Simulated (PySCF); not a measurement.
Isomers C$_{5}$H$_{9}$BO$_{2}$:

A. SMILES B1OC[C@@H](C2CC2)O1
B. `C1COB(C2CC2)O1`
C. SMILES C1(=C/B(O)O)/[C@H](C)C1

Spectrum 1. ¹H NMR (400 MHz, computed): δ 4.26 (td, J = 10.6, 1.0 Hz, 1H), 4.13 (br, 1H), 3.91 (dd, J = 10.8, 8.4 Hz, 1H), 3.19 (m, 1H), 0.68 (m, 1H), 0.59 (m, 1H), 0.47 (m, 1H), 0.46 (m, 1H), 0.00 (m, 1H). ¹³C{¹H} NMR (computed): δ 85.1 (CH), 73.2 (CH2), 18.8 (CH), 5.4 (CH2), 3.4 (CH2).

Spectrum 2. ¹H NMR (400 MHz, computed): δ 5.67 (q, J = 2.4 Hz, 1H), 3.55 (br s, 2H), 1.50 (d of quint of d, J = 11.7, 7.1, 2.9 Hz, 1H), 1.26 (td, J = 11.7, 2.2 Hz, 1H), 1.23 (d, J = 7.1 Hz, 3H), 0.64 (ddd, J = 11.7, 7.0, 2.2 Hz, 1H). ¹³C{¹H} NMR (computed): δ 169.7 (C), 114.7 (CH), 18.9 (CH3), 14.3 (CH), 11.7 (CH2).

Spectrum 3. ¹H NMR (400 MHz, computed): δ 4.07 (s, 4H), 0.57 (m, 2H), 0.54 (m, 2H), -0.08 (m, 1H). ¹³C{¹H} NMR (computed): δ 68.1 (CH2), 6.3 (CH2), -6.6 (CH).

Level of theory: shielding tensors at PBE0/pcSseg-1 (GIAO), geometry: PBE0-D3(BJ)/def2-SVP, J: B3LYP/pcJ-1 (spin–dipole term left out of most H,H and C,H couplings), in PySCF 2.14 (one computed conformer, in vacuum, relativity neglected, one averaged value for each set of equivalent atoms).

Shifts are taken against calculated references (same method and geometry level): ¹H, ¹³C against TMS. Multiplet labels drop J under 1 Hz and among equivalent protons, and merge close values. Unscaled 3J(H,H) run several per cent high. Vicinal couplings that depend on rotamer populations or ring flexing (ring, CH–CH, X–H and H–F types) are those of the one conformer. Couplings to H on boron are left out. Carbons bonded to boron are broad in practice. Shifts are as computed. Against solution values, carbons near 30 ppm lie about +2 ppm off and those near 130 ppm about +5 ppm. Of 1313 compounds with measured shifts, 239 miss one by over three times the rms of a fit or turn the order of signals round; such compounds aren't used in these exercises. OH and NH positions are gas-phase values without hydrogen bonding to other molecules.

Question: Which spectrum belongs to which compound?

Answer: 1–A, 2–C, 3–B.

- Spectrum 1 (A): 5 ¹³C signals; δC 85.1 is an sp3 CH bonded to O; δC 73.2 is an sp3 CH2 bonded to O.
- Spectrum 2 (C): 5 ¹³C signals; δC 114.7 is an alkene CH; δC 18.9 is a methyl carbon.
- Spectrum 3 (B): 3 ¹³C signals; δC 68.1 is an sp3 CH2 bonded to O; δC 6.3 is a three-membered-ring carbon.

Wall times with 17 atoms in the input: PBE0/pcSseg-1 NMR shielding (3 runs), 30 to 56 s each; B3LYP/pcJ-1 indirect spin-spin coupling (3 runs), 96 s to 2.6 min each. They ran on one thread of Arm Neoverse N1 or Arm Neoverse V2. The times give a sense of scale, and aren't a controlled comparison. The hosts were shared with other jobs.
